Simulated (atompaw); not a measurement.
# Pseudopotential generation for Pb: PAW (atompaw), LDA (PW92), scalar-relativistic.

```json
{"Element": "Pb", "Generator": "atompaw 4.2.0.5", "Type": "PAW", "Functional": "LDA (PW92)", "Relativity": "scalar-relativistic", "Frozen core": "[Kr] 4d10 4f14 5s2", "Valence charge": "20", "Reference configuration": "5p6 5d10 6s2 6p1 (charge +1)", "Partial waves": "6s (bound): rc 2.25 bohr; 6s channel at -0.45 Ry: rc 2.25 bohr; 5p (bound): rc 1.25 bohr; 6p (bound): rc 2.25 bohr; 5d (bound): rc 2.05 bohr; 5d channel at 0.35 Ry: rc 2.05 bohr", "Local potential": "bessel scheme, radius 1.50 bohr", "Core correction": "smooth core density matched at 1.65 bohr", "Augmentation charge": "besselshape compensation charge, radius 1.80 bohr; PAW radius 2.25 bohr; waves and projectors: custom polynom2 7 10 vanderbiltortho"}
```

Calculated quality:

```
Cutoffs needed                                           : 230 Ry and over 300 Ry (the cutoffs (Ry, on a coarse ladder) from which the occupation-weighted sum of valence levels, in a spherical-Bessel basis at the reference potential, stays within 10 and 1 mRy of its value at 400 Ry)
Ghost test                                               : ghost state, extra bound levels that the all-electron valence spectrum of the same l lacks: s at -144.0 eV; a true bound ghost makes a file unfit for plane-wave use (spherical-Bessel basis up to 400 Ry, 20 bohr box)
Lowest eigenvalue of the overlap operator                : 0.04 (s channel)
Overlap eigenvalues printed by atompaw (projector basis) : 0.0213, 0.597, 2.84, 65.8, 68.2, 201
Share of each valence orbital outside the PAW sphere     : 6s 44 %, 5p 0 %, 6p 74 %, 5d 5 %
```

Generation and tests took about 6.1 s on one core of a shared server CPU.
